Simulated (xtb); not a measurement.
F3OTa, charge +1, doublet, at a GFN2-xTB geometry (such geometries of metal compounds can be far from the true shape) (the multiplicity is a formal guess).

Input for xtb:
```
$ xtb mol.xyz --gfn 1 --chrg 1 --uhf 1 --gbsa water --json

# file mol.xyz
5

Ta     0.01101650     0.00590540    -0.01270851
O      1.12139696     0.60112519    -1.29363116
F      0.94463964    -0.94155082     1.20303971
F     -1.25157655    -1.04748555    -0.74999780
F     -0.77921640     1.40680355     0.79993258
```

Task: What does this run give for the partial charges in atom order, total energy?

Result: 
The partial charges in atom order comes out as Ta1 2.72, O2 -0.53, F3 -0.40, F4 -0.40, F5 -0.40 and the total energy is -21.7509 Eh.
